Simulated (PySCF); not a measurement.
Geometries of 3 isomers of C3H6SeSi, from PBE0-D3(BJ)/def2-SVP geometry optimisation, gas phase (PySCF). One conformer each, no zero-point energy, no frequencies.

Question: Which isomer lies lowest at this level?
A.
```xyz
11
angstrom
C      2.073    0.139    0.173
C      0.755   -0.005    0.307
C     -0.288   -0.177   -0.781
Si    -1.801    0.030    0.342
Se    -0.209    0.009    1.988
H      2.526    0.127   -0.823
H      2.735    0.273    1.031
H     -0.175    0.548   -1.603
H     -0.244   -1.190   -1.216
H     -2.551    1.314    0.204
H     -2.782   -1.095    0.364
```
B.
```xyz
11
angstrom
C      1.813    1.843    0.047
C      1.263    0.797   -0.242
Si     0.409   -0.778   -0.657
C     -1.066   -0.999    0.491
Se    -2.332    0.489    0.386
H      2.305    2.767    0.299
H     -0.046   -0.731   -2.075
H      1.379   -1.901   -0.476
H     -0.757   -1.164    1.534
H     -1.634   -1.886    0.167
H     -1.307    1.537    0.517
```
C.
```xyz
11
angstrom
C      1.188    0.134   -2.303
C      1.062    0.536   -1.161
Si     0.840    1.098    0.572
Se     0.168   -0.634    1.881
C     -1.406   -1.107    0.816
H      1.304   -0.213   -3.315
H     -0.163    2.203    0.563
H      2.134    1.575    1.133
H     -1.835   -2.006    1.277
H     -1.109   -1.330   -0.217
H     -2.147   -0.298    0.836
```

Answer: A. That is `[Se]1[SiH2]CC1=C`, 23.8 kcal/mol below the next.

```json
{"SMILES": "C=C1C[SiH2][Se]1", "atoms numbered as above": "[CH2:1]=[C:2]1[CH2:3][SiH2:4][Se:5]1", "E (Eh)": "-2807.95369", "relative (kcal/mol)": "0.0", "relative (kJ/mol)": "0.0", "dipole (D)": "1.70"}
{"SMILES": "C#C[SiH2][Se]C", "atoms numbered as above": "[CH:1]#[C:2][SiH2:3][Se:4][CH3:5]", "E (Eh)": "-2807.91576", "relative (kcal/mol)": "23.8", "relative (kJ/mol)": "99.6", "dipole (D)": "1.68"}
{"SMILES": "C#C[SiH2]C[SeH]", "atoms numbered as above": "[CH:1]#[C:2][SiH2:3][CH2:4][SeH:5]", "E (Eh)": "-2807.89327", "relative (kcal/mol)": "37.9", "relative (kJ/mol)": "158.6", "dipole (D)": "1.06"}
```

As drawn, the lowest has a four-membered ring and a C=C bond outside aromatic rings, which the highest lacks; the highest has a C≡C bond, which the lowest lacks.

Cost: 3 timed runs behind this (PBE0-D3(BJ)/def2-SVP geometry optimisation; inputs of 11 atoms) needed 28 to 65 s of wall time each, on one thread of various Arm Neoverse and Intel Xeon processors. The hosts were shared, so the times are rough.
